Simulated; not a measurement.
# A relaxation, step by step

CH4BCl2N, singlet, PBE0-D4/def2-TZVP. Settings:

```yaml
hamiltonian: {xc: pbe0, dispersion: d4}
relax: {f_tol: 0.005, max_steps: 200}
```

Start, a step off a saddle point along its unstable mode:

| atom | x (Å) | y (Å) | z (Å) |
| --- | --- | --- | --- |
| B1 | -0.8136 | -0.8049 | 0.7944 |
| Cl2 | -1.0208 | -2.4242 | -0.8999 |
| N3 | -0.0363 | -0.1102 | -0.0609 |
| C4 | 0.7502 | 1.0854 | -0.2721 |
| H5 | -0.1459 | -0.8028 | -0.7368 |
| Cl6 | -1.6304 | -1.1365 | 2.2291 |
| H7 | 0.7695 | 1.7655 | 0.5830 |
| H8 | 0.3493 | 1.6278 | -1.1312 |
| H9 | 1.7780 | 0.7999 | -0.5055 |

| step | energy less the last (meV) | largest force component (eV/Å) |
| --- | --- | --- |
| 1 | 2513.6 | 3.137 |
| 2 | 1804.7 | 2.027 |
| 3 | 1054.4 | 1.830 |
| 4 | 643.9 | 2.001 |
| 5 | 283.9 | 1.550 |
| 6 | 88.4 | 0.709 |
| 7 | 43.5 | 0.441 |
| 8 | 9.4 | 0.284 |
| 9 | 1.0 | 0.070 |
| 10 | 0.1 | 0.030 |
| 11 | 0.0 | 0.016 |
| 12 | 0.0 | 0.006 |
| 13 | 0.0 | 0.001 |

Step 2, positions (Å) and forces (eV/Å):

```csv
atom,x,y,z,Fx,Fy,Fz
B1,-0.805,-0.845,0.720,-0.449,-2.027,-1.682
Cl2,-1.114,-2.455,-0.728,-0.276,0.635,1.489
N3,-0.019,-0.100,-0.087,-0.087,0.322,0.629
C4,0.752,1.101,-0.257,-0.034,-0.112,-0.082
H5,-0.088,-0.780,-0.839,0.890,0.663,-1.158
Cl6,-1.612,-1.146,2.174,-0.005,0.425,0.579
H7,0.746,1.751,0.618,-0.115,-0.141,0.078
H8,0.355,1.651,-1.114,0.037,0.119,0.073
H9,1.783,0.823,-0.488,0.040,0.116,0.074
```

Step 7, positions (Å) and forces (eV/Å):

| atom | x | y | z | Fx | Fy | Fz |
| --- | --- | --- | --- | --- | --- | --- |
| B1 | -0.774 | -1.015 | 0.419 | 0.059 | -0.024 | -0.155 |
| Cl2 | -1.382 | -2.549 | -0.227 | -0.034 | -0.034 | 0.026 |
| N3 | 0.034 | -0.253 | -0.417 | -0.044 | -0.239 | -0.214 |
| C4 | 0.679 | 1.019 | -0.197 | -0.343 | -0.248 | 0.441 |
| H5 | 0.199 | -0.654 | -1.331 | -0.037 | 0.031 | 0.129 |
| Cl6 | -1.240 | -0.583 | 2.067 | 0.194 | 0.160 | -0.234 |
| H7 | 0.417 | 1.322 | 0.806 | 0.024 | 0.297 | 0.346 |
| H8 | 0.302 | 1.783 | -0.880 | 0.193 | -0.031 | -0.125 |
| H9 | 1.767 | 0.929 | -0.239 | -0.012 | 0.087 | -0.214 |

Step 11, positions (Å) and forces (eV/Å):

```json
{"atom": "B1", "x": "-0.770", "y": "-1.032", "z": "0.389", "Fx": "-0.012", "Fy": "-0.016", "Fz": "0.007"}
{"atom": "Cl2", "x": "-1.408", "y": "-2.570", "z": "-0.200", "Fx": "0.000", "Fy": "-0.002", "Fz": "-0.003"}
{"atom": "N3", "x": "0.034", "y": "-0.271", "z": "-0.440", "Fx": "0.013", "Fy": "0.016", "Fz": "-0.008"}
{"atom": "C4", "x": "0.655", "y": "1.004", "z": "-0.162", "Fx": "-0.001", "Fy": "-0.004", "Fz": "-0.004"}
{"atom": "H5", "x": "0.219", "y": "-0.642", "z": "-1.359", "Fx": "-0.001", "Fy": "0.000", "Fz": "0.002"}
{"atom": "Cl6", "x": "-1.180", "y": "-0.514", "z": "2.022", "Fx": "0.001", "Fy": "0.005", "Fz": "0.004"}
{"atom": "H7", "x": "0.398", "y": "1.320", "z": "0.847", "Fx": "0.000", "Fy": "0.000", "Fz": "-0.001"}
{"atom": "H8", "x": "0.309", "y": "1.770", "z": "-0.862", "Fx": "0.000", "Fy": "0.000", "Fz": "0.001"}
{"atom": "H9", "x": "1.744", "y": "0.935", "z": "-0.235", "Fx": "-0.001", "Fy": "0.001", "Fz": "0.001"}
```

Last step (13):

```json
{"atom": "B1", "x (Å)": "-0.7700", "y (Å)": "-1.0321", "z (Å)": "0.3888"}
{"atom": "Cl2", "x (Å)": "-1.4082", "y (Å)": "-2.5704", "z (Å)": "-0.1999"}
{"atom": "N3", "x (Å)": "0.0342", "y (Å)": "-0.2708", "z (Å)": "-0.4400"}
{"atom": "C4", "x (Å)": "0.6548", "y (Å)": "1.0038", "z (Å)": "-0.1624"}
{"atom": "H5", "x (Å)": "0.2188", "y (Å)": "-0.6422", "z (Å)": "-1.3588"}
{"atom": "Cl6", "x (Å)": "-1.1803", "y (Å)": "-0.5131", "z (Å)": "2.0223"}
{"atom": "H7", "x (Å)": "0.3980", "y (Å)": "1.3198", "z (Å)": "0.8468"}
{"atom": "H8", "x (Å)": "0.3089", "y (Å)": "1.7700", "z (Å)": "-0.8616"}
{"atom": "H9", "x (Å)": "1.7436", "y (Å)": "0.9351", "z (Å)": "-0.2352"}
```

The run took about 3.5 min on 4 CPU threads of an Intel Xeon (shared host).
